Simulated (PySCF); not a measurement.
C₃H₁₀OSi₂. Atoms are numbered in the order given.

```xyz
16

C     -1.6240     2.3484     0.5034
C     -0.6863     1.3858     0.5980
C     -0.6071     0.1357    -0.2285
Si    -0.8270    -1.4106     0.8750
Si     1.0224    -0.0126    -1.2027
O      2.2514    -0.6535    -0.2399
H     -2.4483     2.2797    -0.2261
H     -1.5985     3.2365     1.1528
H      0.1093     1.5105     1.3587
H     -1.4280     0.1173    -0.9820
H      0.0870    -1.3180     2.0654
H     -2.2464    -1.4811     1.3699
H     -0.5131    -2.6627     0.1021
H      0.8485    -1.0030    -2.3142
H      1.3975     1.3420    -1.7499
H      2.5494    -0.0888     0.4937
```
Charge 0, spin multiplicity 1.

Geometry: PBE-D3(BJ)/def2-SVP. The structure was generated by enumeration; whether it is a known compound was not checked. The values are those of a single conformer.

Computed with PySCF with PBE/def2-TZVP.

ESP charges are fitted to the potential on shells at 1.4 to 2.0 van der Waals radii. Atomic charges (e):

```csv
atom,IAO,ESP fit,meta-Löwdin,Mulliken,Löwdin
C1,-0.34,-0.55,-0.29,-0.27,-0.23
C2,-0.13,-0.02,-0.10,-0.12,-0.23
C3,-0.66,-0.16,-0.53,-0.16,-0.45
Si4,0.56,0.07,0.42,0.12,0.25
Si5,0.95,0.36,0.81,0.33,0.17
O6,-0.77,-0.57,-0.72,-0.49,-0.13
H7,0.14,0.21,0.12,0.11,0.12
H8,0.15,0.20,0.12,0.12,0.13
H9,0.13,0.12,0.11,0.09,0.14
H10,0.16,0.14,0.14,0.09,0.17
H11,-0.11,-0.03,-0.08,-0.03,-0.03
H12,-0.10,-0.03,-0.08,-0.02,-0.03
H13,-0.10,-0.01,-0.08,-0.02,-0.02
H14,-0.12,-0.04,-0.09,-0.03,-0.02
H15,-0.14,-0.09,-0.11,-0.04,-0.03
H16,0.36,0.40,0.34,0.31,0.18
```

Problem. Give the Mayer and Wiberg (Löwdin basis) orders of the bonds. (An estimate is asked for; the answer gives what the named calculation found.)

Solution. 
| bond | Mayer | Wiberg |
|---|---|---|
| C1–C2 | 1.94 | 2.14 |
| C2–C3 | 0.99 | 1.26 |
| C3–Si4 | 0.95 | 1.08 |
| C3–Si5 | 0.93 | 1.06 |
| Si5–O6 | 1.18 | 1.65 |
| C1–H7 | 0.95 | 0.89 |
| C1–H8 | 0.95 | 0.89 |
| C2–H9 | 0.93 | 0.82 |
| C3–H10 | 0.88 | 0.77 |
| Si4–H11 | 0.94 | 0.95 |
| Si4–H12 | 0.94 | 0.95 |
| Si4–H13 | 0.94 | 0.94 |
| Si5–H14 | 0.93 | 0.92 |
| Si5–H15 | 0.92 | 0.92 |
| O6–H16 | 0.88 | 1.02 |
